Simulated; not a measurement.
No89+, configuration [Ne] 3s2 3p1 (the NIST ground configuration). Calculated with a radial shooting solver on a logarithmic mesh with Libxc functionals: Dirac Kohn-Sham, LB94 model potential, spin-unpolarised, spherical densities, finite nucleus; open shells fill j = l - 1/2 first; Fermi nuclear charge, rms radius 5.9 fm (estimated from 0.836 A^(1/3) + 0.57 fm).

Normalised radial functions P(r) = r R(r) (large component), r in bohr:

```
   r/bohr * 1s1/2, o 2s1/2, + 3p3/2 (the largest magnitude, 7.4, reaches the edge; | marks zero, & curves that meet)
0.0006118                             +   o     *
0.0007532                             +    o     *
0.0009349                             +     o      *
  0.00116                             +     o        *
 0.001429                             +      o        *
 0.001773                             +       o         *
   0.0022                             +       o           *
 0.002731                             +        o            *
 0.003362                             |+       o              *
 0.004173                             |+       o               *
 0.005179                             |+       o                 *
 0.006377                             | +      o                 *
 0.007914                             | +    o                   *
 0.009822                             |  + o                   *
  0.01209                             | o +                  *
  0.01501                           o |    +              *
  0.01863                       o     |     +         *
  0.02312                   o         |      +    *
  0.02846               o             |      +*
  0.03533             o               |    * +
  0.04384            o                | *  +
  0.05398              o              |&
    0.067                  o       +  *
  0.08315                     +o      *
   0.1024                  +      o   *
   0.1271                  +        o *
   0.1577                    +        &
   0.1957                       +     &
    0.241                          +  &
   0.2991                            +&
   0.3712                             &
```

1s1/2: eigenvalue -159446 eV, 0 radial nodes, <r> = 0.0116 bohr, 90 % of the charge inside 0.0218 bohr. 2s1/2: eigenvalue -38292 eV, 1 radial node at r = 0.0138 bohr, <r> = 0.0473 bohr, 90 % of the charge inside 0.0754 bohr. 3p3/2 (empty): eigenvalue -13378.6 eV, 1 radial node at r = 0.0581 bohr, <r> = 0.125 bohr, 90 % of the charge inside 0.187 bohr.

Cost: the run behind this took 0.1 s (wall time) on one thread (processor not recorded).
